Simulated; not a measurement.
The numbers below are computed, except where a source is named.
Question: All-electron atom: neutral moscovium in [Rn] 5f14 6d10 7s2 7p3 (a chosen configuration; the ground configuration is not known). Code: a radial shooting solver on a logarithmic mesh with Libxc functionals. Model: Dirac Kohn-Sham, BLYP, spin-unpolarised, spherical densities, finite nucleus; open shells fill j = l - 1/2 first; Fermi nuclear charge, rms radius 6.1 fm (estimated from 0.836 A^(1/3) + 0.57 fm).

Spin-orbit splittings of the eigenvalues, e(l+1/2) - e(l-1/2), with zeta = 2 splitting/(2l+1) and mean radii in bohr:

shell  occ.  splitting (eV)  zeta (eV)  <r> j=l-1/2  <r> j=l+1/2
2p        6           12650       8434      0.02927      0.04324
3p        6            3073       2049      0.09356       0.1185
3d       10           505.9      202.4       0.1008       0.1074
4p        6           883.3      588.9       0.2133       0.2584
4d       10           138.2      55.27       0.2494       0.2611
4f       14           41.01      11.72       0.2401       0.2455
5p        6               ?          ?       0.4352       0.5223
5d       10           35.78      14.31       0.5488       0.5740
5f       14           7.938      2.268       0.6503       0.6656
6p        6           57.47      38.31       0.9146        1.137
6d       10           4.890      1.956        1.426        1.532
7p        3           4.704      3.136        2.575        3.866

Estimate the 5p splitting.

Answer: 258.0 eV (zeta = 172.0 eV).

The run behind this took 0.17 s of wall time on one thread (processor not recorded).
